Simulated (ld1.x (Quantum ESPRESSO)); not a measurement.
## Logarithmic derivatives: thorium (Th), PAW

- Element: Th (Z = 90)
- Generator: ld1.x (Quantum ESPRESSO) 7.5
- Type: PAW
- Functional: PBE
- Relativity: scalar-relativistic
- Frozen core: [Xe] 4f14 5d10
- Valence charge: 12
- Reference configuration: 5f0 6s2 6p6 6d2 7s2 7p0
- Partial waves: 6s (bound): rcut 1.95, rcutus 2.25 bohr; 7s (bound): rcut 1.95, rcutus 2.25 bohr; 6p (bound): rcut 3.05, rcutus 3.80 bohr; 7p (bound, empty): rcut 3.05, rcutus 3.80 bohr; 6d (bound): rcut 2.20, rcutus 3.00 bohr; 6d channel at 0.45 Ry: rcut 2.20, rcutus 3.00 bohr; 5f (bound, empty): rcut 1.30, rcutus 1.50 bohr; 5f channel at 3.1 Ry: rcut 1.30, rcutus 1.50 bohr
- Local potential: all-electron potential smoothed inside 2.60 bohr (lloc = -1)
- Core correction: Bessel-smoothed model core inside 1.25 bohr
- Augmentation charge: BESSEL, radius 1.30 bohr

The phase is arctan(r·u′/u) with u = r·R(r), unwrapped; energies in Ry, scanned from -5 to 5 Ry. A pole is an energy at which the radial function vanishes at the test radius. The pseudo phase is shifted by a multiple of π to meet the all-electron one at the reference energy, and phase errors are pseudo minus all-electron; the curves can meet again beyond the range given. Levels narrower than the energy grid can be missing from the lists of poles. n/a: not evaluated, since a narrow level or a reset projector energy made the automatic matching unsafe.

For each channel, where are the poles, and over which energies does the pseudopotential scatter like the atom?

```
channel  radius (bohr)  reference energy (Ry)  poles, all-electron       poles, pseudo  unbroken range about the reference energy with phases within 0.05 rad  phase error 1 Ry above the reference energy (rad)
      s           4.08                  -0.32           0.49, 4.43          0.48, 3.01                                                                    n/a                                                n/a
      p           4.08                  -0.09          -1.69, 1.43  -1.68, -1.47, 1.18                                                            -1.2 to 0.2                                             -0.047
      d           4.08                  -0.23           0.06, 2.99          0.06, 2.92                                                              below 4.0                                             +0.000
      f           4.08                  -0.28          -0.25, 1.96         -0.25, 1.96                                                        the whole range                                             +0.002
```

The ghost test of this file was not conclusive. Its overlap operator is not positive definite in a basis up to 400 Ry (lowest eigenvalue p -0.34), so the file is unfit for use: the generalised eigenproblem breaks down once the basis is large enough, and its test numbers describe a broken file.

Phases in the p channel:

```
E (Ry)  all-electron  pseudo
 -5.00         1.456   4.599
 -4.48         1.449   4.592
 -3.96         1.440   4.584
 -3.44         1.428   4.574
 -2.92         1.413   4.561
 -2.40         1.389   4.542
 -1.88         1.308   4.489
 -1.36        -1.775  -1.879
 -0.84        -1.867  -1.889
 -0.32        -2.095  -2.102
  0.20        -3.582  -3.636
  0.72        -4.508  -4.557
  1.24        -4.678  -4.726
  1.76        -4.764  -4.826
  2.28        -4.848  -4.949
  2.80        -5.009  -5.268
  3.32        -6.055  -6.797
  3.84        -7.534  -7.516
  4.36        -7.722  -7.676
  4.88        -7.792  -7.746
```

The calculation behind this took 1.8 s on one thread (processor not recorded).
